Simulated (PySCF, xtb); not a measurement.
Ga(F)(OH)2(OH2) (FGaH4O3), SMILES O.[OH][Ga]([OH])[F] (of its parts, which are bonded in the computed structure), neutral, multiplicity 1.

GFN2-xTB in xtb at its own geometry gives an orbital gap of 5.82 eV and a dipole moment of 3.04 D.

Geometry optimised at B3LYP-D3(BJ)/def2-SVP. The values are those of a single conformer.

What does PySCF with CAM-B3LYP/def2-TZVP give? (Estimate from the structure and the level; the computed values follow.)

gap 10.50 eV (levels -10.23 and 0.26 eV), dipole 2.13 D.
